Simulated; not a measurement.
Someone meant to run the program with CCSD/3-21G on formic acid (CH₂O₂), singlet, at a GFN2-xTB geometry.

Here is a job for the program.
Input:
```yaml
crystal:
  periodic: [false, false, false]
  atoms:
    - {symbol: O, position_ang: [-1.01613456, -0.43506422, 0.00008010]}
    - {symbol: C, position_ang: [-0.00172708, 0.41293984, -0.00731108]}
    - {symbol: O, position_ang: [1.15287091, 0.11408067, 0.00661676]}
    - {symbol: H, position_ang: [-0.69904529, -1.35443854, 0.01870322]}
    - {symbol: H, position_ang: [-0.38448302, 1.44466792, -0.02841162]}
basis:
  gaussian:
    orbitals: 3-21G.json
magnetization: {spin_polarized: true, initial_magnetization: 2}
correlation: {method: ccsd}
```
The basis file holds 3-21G in the JSON format of the Basis Set Exchange.

It wrote (shortened):

```
Functional definition: HF
335 factors; integrals over basis functions are off by at most 9.6e-4 eV
mean field evaluation 1: about -5100.8711 eV, gradient 1.7e1 eV
mean field evaluation 2: about -5101.0174 eV, gradient 1.7e1 eV
mean field evaluation 4: about -5103.0119 eV, gradient 2.8e0 eV
mean field evaluation 8: about -5103.1727 eV, gradient 3.3e-1 eV
mean field evaluation 16: about -5103.1759 eV, gradient 1.7e-6 eV
mean field evaluation 32: about -5102.3162 eV, gradient 3.2e-4 eV
mean field evaluation 64: about -5102.3157 eV, gradient 2.2e-1 eV
mean field evaluation 96: about -5095.9173 eV, gradient 2.3e1 eV
mean field evaluation 128: about -5098.3592 eV, gradient 9.0e-1 eV
mean field evaluation 160: about -5103.1235 eV, gradient 1.7e0 eV
mean field -5103.17592455 eV, -187.5382561704 hartree, gradient 1.7e-6 eV, S^2 2.010100; 6 other end points of the search recorded, 0 dependent functions left out
determinant -5103.17592455 eV, -187.5382561704 hartree, with singles and doubles -5111.04967058 eV, -187.8276109998 hartree
determinant -5102.31618423 eV, -187.5066612963 hartree, with singles and doubles -5110.24263536 eV, -187.7979530026 hartree
3 core orbitals not correlated
reference -5103.17592455 eV, -187.5382561704 hartree; 10, 8 occupied and 18, 20 virtual orbitals, 335 factors
second order -7.27367484 eV of doubles, -0.00000000 eV of singles
cycle   1  -7.87435299 eV  change   -6.1e-4 eV  update   1.2e-3
cycle   2  -7.87514451 eV  change   -7.9e-4 eV  update   8.0e-4
cycle   3  -7.87490173 eV  change    2.4e-4 eV  update   3.4e-4
cycle   4  -7.87512499 eV  change   -2.2e-4 eV  update   1.8e-4
cycle   5  -7.87544758 eV  change   -3.2e-4 eV  update   7.8e-5
cycle   6  -7.87551420 eV  change   -6.7e-5 eV  update   5.0e-5
cycle   7  -7.87543003 eV  change    8.4e-5 eV  update   2.8e-5
cycle   8  -7.87541292 eV  change    1.7e-5 eV  update   9.8e-6
Total energy: -5111.05133747 eV, -187.8276722572 hartree
```

**Question.** What went wrong, and how is it mended?

**Answer.** 2 unpaired electrons were typed, another state of the same parity. The run ends without an error, but with the wrong result: -187.82767 Eh against -188.03512 Eh for the correct input (130.2 kcal/mol). Signs: <S^2> 2.01 in place of 0.00. Mend: 0.
```diff
     orbitals: 3-21G.json
-magnetization: {spin_polarized: true, initial_magnetization: 2}
+magnetization: {spin_polarized: false}
 correlation: {method: ccsd}
```
